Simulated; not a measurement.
The numbers below are computed, except where a source is named.
Charge is removed step by step from the 1s1/2 level of neutral hassium, starting from [Rn] 5f14 6d6 7s2. Level of theory: Dirac Kohn-Sham, LDA (Slater exchange, Perdew-Wang correlation), spin-unpolarised, spherical densities, point nucleus; open shells fill j = l - 1/2 first (a radial shooting solver on a logarithmic mesh with Libxc functionals).

removed (e)	E - E(0) (eV)	eigenvalue (eV)	E minus straight line (eV)
0	0.000	-174369	0.000
0.25	43658	-174891	-194.830
0.5	87445	-175411	-259.344
0.75	131363	-175929	-194.139
1	175409	-176443	0.000

Removing the whole electron costs 175409 eV by Delta-SCF, against 174369 eV from minus the eigenvalue at the starting occupation. Slater's transition state (half an electron removed) gives 175411 eV. Integrating minus the eigenvalue over the occupation (Janak's theorem) gives 175409 eV. The mean slope of the eigenvalue, de/dn, is 2070 eV per electron.

Run times: 5 timed runs behind this took 0.22 to 0.24 s of wall time each (median 0.23 s), on one thread (processor not recorded).
